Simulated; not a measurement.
`[CH3][Ta](=[S])([Cl])[Cl]` + H₂O → `[OH][Ta](=[S])([Cl])[Cl]` + CH₄ at 298.15 K and 1 bar (formal hydrolysis of a Ta–C bond).

Calculated with an electronic-structure code (gas phase, PBE0-D4/def2-TZVP geometries, no zero-point term in ΔE). CCSD(T)/CBS adds triple-zeta CCSD(T) − MP2 to the extrapolated MP2 energy (def2 sets, frozen cores). This one scheme is used for every species. def2 core potentials past Kr. For Ta outer-core shells are correlated without core-valence functions, which leaves a few kJ/mol of doubt a bond. Each species was taken in one conformer, which may not be the lowest.

```tsv
species	CCSD(T)/CBS energy (Eh)	H − E (kJ/mol)	S (J/(mol·K))
`[CH3][Ta](=[S])([Cl])[Cl]`	-1414.26851	126.6	392.4
H₂O	-76.37941	66.4	188.7
`[OH][Ta](=[S])([Cl])[Cl]`	-1450.24360	68.2	377.4
CH₄	-40.46206	127.4	186.2
```

H − E and S are ideal-gas, rigid-rotor, harmonic terms from PBE0-D4/def2-TZVP, for one conformer and one mirror image of each species. 1 Eh = 2625.50 kJ/mol, R = 8.31446 J/(mol·K).

Problem. By hand: ΔE, ΔH, ΔS and ΔG.

Solution. ΔE = (-1450.24360) + (-40.46206) − (-1414.26851) − (-76.37941) = -0.05774 Eh = -151.6 kJ/mol. Δ(H − E) = 68.2 + 127.4 − 126.6 − 66.4 = 2.6, so ΔH = -149.0 kJ/mol. ΔS = 377.4 + 186.2 − 392.4 − 188.7 = -17.5 J/(mol·K). ΔG = -149.0 − 298.15 × (-17.5)/1000 = -143.8 kJ/mol.

Problem. By hand: the equilibrium constant, and the temperature at which ΔG would vanish if ΔH and ΔS stayed fixed.

Solution. log₁₀ K = −ΔG/(RT ln 10) = 25.2. ΔG = 0 at ΔH/ΔS = 8514 K, far beyond where these terms or the molecules hold.

ΔH outweighs TΔS. A doubt of 5 kJ/mol in ΔE shifts log₁₀ K by 0.9 here. Other conformers and mirror images would add mixing entropy, several J/(mol·K) or more a flexible species. These are equilibria of isolated gas molecules and say nothing of rates. Largest T1 diagnostic: 0.020 (customary marks: 0.02 for closed shells, 0.045 for open ones).

Wall-clock times of runs on species here (3 to 8 atoms): PBE0-D4/def2-TZVP relaxation (4 runs), 0.8 to 30 s each; PBE0-D4/def2-TZVP vibrational analysis (4 runs), 0.8 s to 2.9 min each. They ran on 2 to 4 threads of AMD EPYC 7B13 or Arm Neoverse V1 (where recorded). Some hosts were shared, and the program was a development build.
